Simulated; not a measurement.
`O=[C](S)[SbH2]` + `OB(O)O[SiH3]` → `O[B](O)[SbH2]` + `O=C(S)O[SiH3]`  (redistribution)

Gas-phase electronic energies from the program, PBE0-D4/def2-TZVP geometries. CCSD(T)/CBS is the MP2 limit (def2-TZVPP, def2-QZVPP) plus CCSD(T) − MP2 in def2-TZVPP, frozen cores. DFT in def2-TZVPP. Elements past krypton have def2 core potentials. For Sb outer-core shells are correlated without core-valence functions, which leaves a few kJ/mol of doubt a bond. Each species was taken in one conformer, which may not be the lowest.

```
           level  ΔE (kJ/mol)  difference from CCSD(T)/CBS
          PBE-D4        110.5                        -11.1
         BLYP-D4        125.4                          3.8
            BLYP        124.1                          2.5
          r2SCAN        119.4                         -2.2
     HF/def2-SVP        109.7                        -11.9
CCSD(T)/def2-SVP        109.2                        -12.4
 CCSD/def2-TZVPP        118.0                         -3.6
   HF/def2-QZVPP        122.3                          0.7
  MP2/def2-QZVPP        121.5                         -0.1
    HF/CBS(def2)        122.5                          0.9
     CCSD(T)/CBS        121.6                            0
```

Largest T1 diagnostic among the species: 0.017.

Leaving LDA and LC-ωPBE aside and taking each functional with its dispersion term where it has one, the values, not all of them listed here, spread over 18.5 kJ/mol, from ωB97X-V to BLYP-D4. LDA lies −7.5 kJ/mol from PBE without D4. From r2SCAN to r2SCAN0 (25 % exact exchange), in def2-TZVPP and without D4, ΔE moves by −3.2 kJ/mol. At CCSD(T), def2-SVP lies −12.4 kJ/mol from the extrapolated value and def2-TZVPP −3.6 kJ/mol.

CCSD(T)/CBS has its own doubt, a few kJ/mol and more with outer-core shells, so smaller differences from it don't rank the levels.

Wall-clock times of runs on species here (7 to 10 atoms): BLYP-D4/def2-TZVPP single point (4 runs), 1.8 to 2.5 s each; LC-wPBE/def2-TZVPP single point (4 runs), 2 to 3.2 s each; CCSD(T)/def2-SVP single point (4 runs), 2.8 to 6.5 s each; wB97X-V/def2-TZVPP single point (4 runs), 6 to 9 s each; PBE0-D4/def2-TZVP relaxation (4 runs), 22 to 47 s each; CCSD(T)/def2-TZVPP single point (4 runs), 89 s to 2.6 min each. They ran on 2 to 4 threads of Arm Neoverse V1 or Arm Neoverse V2. The hosts were shared, and the program was a development build.
